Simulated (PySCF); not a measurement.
Worked example: dipole moment from atomic charges

B(H)2(Cl)(SH2) (BClH4S), SMILES BCl.S (of its parts, which are bonded in the computed structure), neutral, multiplicity 1. Atoms are numbered in the order given.

```xyz
7

B      0.9419     0.1615     0.0000
H      1.5662     0.0364     1.0189
H      1.5662     0.0364    -1.0189
Cl    -0.2365     1.5552     0.0000
S     -0.1134    -1.5474     0.0000
H     -1.0039    -1.2800    -0.9735
H     -1.0039    -1.2800     0.9735
```

Geometry optimised at PBE0-D3(BJ)/def2-TZVP.

Charges (e) from PBE/def2-TZVPD run with PySCF:

| atom | IAO | ESP fit |
|---|---|---|
| B1 | -0.340 | 0.121 |
| H2 | 0.016 | -0.063 |
| H3 | 0.016 | -0.063 |
| Cl4 | -0.195 | -0.291 |
| S5 | 0.251 | -0.072 |
| H6 | 0.126 | 0.184 |
| H7 | 0.126 | 0.184 |

The dipole moment of the full density is 4.09 D.

What dipole moment does each set of point charges give, and which comes closer to that of the density?


μ = Σ q r, and 1 e Å = 4.8032 D.
IAO: Σ q r = (-0.505, -1.068, 0.000) e Å, |μ| = 5.68 D.
ESP fit: Σ q r = (-0.376, -0.797, 0.000) e Å, |μ| = 4.23 D.
ESP fit comes closer in size. Point charges leave out the atoms' own dipoles (lone pairs, polarised bonds); fits to the potential absorb them, partitions of the density don't.
